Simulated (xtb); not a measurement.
xtb input (GFN-FF):

```bash
xtb mol.xyz --gfnff --opt tight --chrg 0 --uhf 0
```
mol.xyz:
```
4

Y      0.00000000     0.00000000    -0.00000000
Br    -2.01993060    -1.60520180    -0.34972865
Br    -0.00077825     2.35467005    -1.11113947
Br     2.02070885    -0.74946825     1.46086812
```

Output:

```
           -------------------------------------------------
          |                Calculation Setup                |
           -------------------------------------------------

          ==================== Thresholds ====================
          CN  :   150.00000
          rep :   500.00000
          disp:  2500.00000
          HB1 :   250.00000
          HB2 :   450.00000

          Pauling EN used:
          Z :35  EN :  2.96
          Z :39  EN :  1.22
          electric field strengths (au): 0.000

           -------------------------------------------------
          |           Force Field Initialization            |
           -------------------------------------------------

          distances ...
          ----------------------------------------
          generating topology and atomic info file ...
          pair mat ...
          computing topology distances matrix with Floyd-Warshall algo ...
          making topology EEQ charges ...
          #fragments for EEQ constrain: 1
          ----------------------------------------
          generating topology and atomic info file ...
          pair mat ...
          computing topology distances matrix with Floyd-Warshall algo ...
          making topology EEQ charges ...
          #fragments for EEQ constrain: 1
          rings ...
          # BATM   0
          # H in HB   0

  atom   neighbors  erfCN metchar sp-hybrid imet pi  qest     coordinates
    1  Y       3    2.78   0.01         2    2    0   0.428    0.000000    0.000000   -0.000000
    2  Br      1    0.98   0.00         0    0    0  -0.143   -3.817116   -3.033392   -0.660891
    3  Br      1    0.98   0.00         0    0    0  -0.143   -0.001471    4.449682   -2.099749
    4  Br      1    0.98   0.00         0    0    0  -0.143    3.818586   -1.416290    2.760641

          #atoms :   4
          #bonds :   3
          #angl  :   3
          #tors  :   0
          #nmol  :   1
          #optfrag :   1
           -------------------------------------------------
          |                   G F N - F F                   |
          |          A general generic force-field          |
          |                  Version 1.0.3                  |
           -------------------------------------------------
          Number of HB bonds (bound hydrogen)     0
          Number of HB bonds (unbound hydrogen)   0
          Number of XB bonds                      0

 E+G (total)                   0 d,  0 h,  0 min,  0.000 sec
 distance/D3 list               ...        0 min,  0.000 sec (  1.410%)
[...]
   gradient norm :     0.0002413 Eh/α   predicted    -0.8528393E-06 (  29.99%)
   displ. norm   :     0.0016893 α      lambda       -0.2689828E-06
   maximum displ.:     0.0016893 α      in ANC's #4, #5, #6, ...

   *** GEOMETRY OPTIMIZATION CONVERGED AFTER 5 ITERATIONS ***

------------------------------------------------------------------------
 total energy gain   :        -0.0059307 Eh       -3.7216 kcal/mol
 total RMSD          :         0.1455970 a0        0.0770 Å
 total power (kW/mol):        -3.1142010 (step)********** (real)
------------------------------------------------------------------------

 ANCopt (total)                0 d,  0 h,  0 min,  0.001 sec
 optimizer setup                ...        0 min,  0.000 sec ( 10.099%)
 model hessian                  ...        0 min,  0.000 sec ( 11.032%)
 ANC generation                 ...        0 min,  0.000 sec ( 12.578%)
 coordinate transformation      ...        0 min,  0.000 sec (  2.312%)
 single point calculation       ...        0 min,  0.000 sec ( 12.150%)
 optimization log               ...        0 min,  0.000 sec ( 11.583%)
 hessian update                 ...        0 min,  0.000 sec (  1.084%)
 rational function              ...        0 min,  0.000 sec ( 17.252%)

================
 final structure:
================
4
 xtb: 6.7.1
Y           -0.00000012262556       -0.00000002291479       -0.00000005638919
Br          -1.95091079124277       -1.55035302404475       -0.33777863315549
Br          -0.00075165797348        2.27421246555103       -1.07317253812486
Br           1.95166257184181       -0.72385941859149        1.41095122766954

 Bond Distances (Angstroems)
 ---------------------------
Y1-Br2=2.5147        Y1-Br3=2.5147        Y1-Br4=2.5147        Br2-Y1=2.5147        Br3-Y1=2.5147        Br4-Y1=2.5147
 Y  Br Rav=2.5147 sigma=0.0000  Rmin=2.5147  Rmax=2.5147     3

 selected bond angles (degree)
 --------------------
Br3-Y1-Br2=120.00              Br4-Y1-Br2=120.00              Br4-Y1-Br3=120.00

 selected dihedral angles (degree)
 ---------------------------------

           -------------------------------------------------
          |                Final Singlepoint                |
           -------------------------------------------------
         :::::::::::::::::::::::::::::::::::::::::::::::::::::
         ::                     SUMMARY                     ::
         :::::::::::::::::::::::::::::::::::::::::::::::::::::
         :: total energy              -0.552696752671 Eh    ::
         :: gradient norm              0.000241330114 Eh/a0 ::
         ::.................................................::
         :: bond energy               -0.461817838525 Eh    ::
         :: angle energy               0.000000000000 Eh    ::
         :: torsion energy             0.000000000000 Eh    ::
         :: repulsion energy           0.011110887891 Eh    ::
         :: electrostat energy        -0.099277428756 Eh    ::
         :: dispersion energy         -0.002712373282 Eh    ::
         :: HB energy                  0.000000000000 Eh    ::
         :: XB energy                  0.000000000000 Eh    ::
         :: bonded atm energy          0.000000000000 Eh    ::
         :: external energy            0.000000000000 Eh    ::
         :: add. restraining           0.000000000000 Eh    ::
         :: total charge               0.000000000000 e     ::
         :::::::::::::::::::::::::::::::::::::::::::::::::::::

           -------------------------------------------------
          |                Property Printout                |
           -------------------------------------------------

molecular dipole:
                 x           y           z       tot (Debye)
 q only:        0.000      -0.000       0.000       0.000
           -------------------------------------------------
          |                Geometry Summary                 |
           -------------------------------------------------

      molecular mass/u    :      328.6164236
   center of mass at/Å    :       -0.0000000      -0.0000000      -0.0000000
  moments of inertia/u·Å² :        0.7579341E+03   0.7579341E+03   0.1515868E+04
rotational constants/cm⁻¹ :        0.2224155E-01   0.2224155E-01   0.1112078E-01

 * 3 selected distances

     #   Z          #   Z                                           value/Å
     1  39 Y        2  35 Br                                      2.5147052 (min)
     1  39 Y        3  35 Br                                      2.5147054
     1  39 Y        4  35 Br                                      2.5147056 (max)

 * 1 distinct bonds (by element types)

   Z      Z             #   av. dist./Å        max./Å        min./Å
  35 Br  39 Y           3     2.5147054     2.5147056     2.5147052

optimized geometry written to: xtbopt.xyz

           -------------------------------------------------
          | TOTAL ENERGY               -0.552696752671 Eh   |
          | GRADIENT NORM               0.000241330114 Eh/α |
           -------------------------------------------------
########################################################################
[WARNING] Runtime exception occurred
-1- gfnff_setup: Could not read topology file.
########################################################################

------------------------------------------------------------------------
------------------------------------------------------------------------
 total:
 SCF:
Note: The following floating-point exceptions are signalling: IEEE_UNDERFLOW_FLAG IEEE_DENORMAL
normal termination of xtb
 ANC optimizer:
```
